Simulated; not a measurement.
Molecule: BH2, charge 0, multiplicity 2. SMILES: [BH2]

Atoms: B1, H2, H3. Bonds: B1-H2, B1-H3.

Optimised bond lengths (Å) and angles (degrees) at several levels: B3LYP-D3(BJ)/def2-TZVP with the program; PBE0/def2-TZVP with the program; MP2/def2-TZVP with the program.

| coordinate | B3LYP-D3(BJ)/def2-TZVP | PBE0/def2-TZVP | MP2/def2-TZVP |
|---|---|---|---|
| B1-H2 | 1.187 | 1.191 | 1.186 |
| H2-B1-H3 | 129.6 | 129.4 | 128.8 |
